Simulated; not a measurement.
Ionisation ladder of niobium, from Nb IV to Nb XII. Each ion is in the ground configuration listed by NIST, and IE = E(next ion) - E(this ion). All-electron calculation, scalar-relativistic Kohn-Sham, r2SCAN, spin-polarised, spherical densities, finite nucleus; open shells are filled with parallel spins first (spin-orbit coupling, left out, can overturn this in heavy ions); meta-GGA in the generalised Kohn-Sham scheme; Fermi nuclear charge, rms radius 4.324 fm. Program: a radial shooting solver on a logarithmic mesh with Libxc functionals.

| species | configuration | E (hartree) | IE, Delta-SCF (eV) | -e(HOMO) (eV) | HOMO | IE, NIST (eV) | kind | error (eV) |
|---|---|---|---|---|---|---|---|---|
| Nb IV | [Kr] 4d2 | -3818.51832 | 37.292 | 31.222 | 4d up | 37.61 | exp. | -0.319 |
| Nb V | [Kr] 4d1 | -3817.14785 | 49.970 | 43.518 | 4d up | 50.573 | exp. | -0.603 |
| Nb VI | [Kr] | -3815.31150 | 103.14 | 94.810 | 4p | 102.07 | semi-emp. | +1.1 |
| Nb VII | [Ar] 3d10 4s2 4p5 | -3811.52110 | 119.99 | 111.57 | 4p down | 119.1 | exp. | +0.9 |
| Nb VIII | [Ar] 3d10 4s2 4p4 | -3807.11144 | 136.75 | 128.45 | 4p down | 136 | theory | +0.7 |
| Nb IX | [Ar] 3d10 4s2 4p3 | -3802.08598 | 161.48 | 152.20 | 4p up | 159 | semi-emp. | +2.3 |
| Nb X | [Ar] 3d10 4s2 4p2 | -3796.15153 | 180.20 | 170.88 | 4p up | 180 | theory | +0.2 |
| Nb XI | [Ar] 3d10 4s2 4p1 | -3789.52942 | 198.68 | 189.56 | 4p up | 200.3 | semi-emp. | -1.6 |
| Nb XII | [Ar] 3d10 4s2 | -3782.22794 | 245.98 | 237.42 | 4s | 246.1 | semi-emp. | -0.1 |

Reference values: NIST Atomic Spectra Database (exp. = measured, semi-emp. = semi-empirical, theory = theoretical value adopted there). Errors are taken from the NIST values before rounding. The ionisation energy per charge of the ion left behind rises most, in proportion, at Nb VI ([Kr]), from 9.994 to 17.190 eV. Against the entries that are not theoretical the mean signed error is +0.1 % and the largest +1.4 %. Open shells are spherical and high-spin; term and fine-structure splittings are not resolved.

Timing: 10 timed runs behind this needed 0.13 to 3.5 s of wall time each (median 0.14 s), on one thread (processor not recorded).
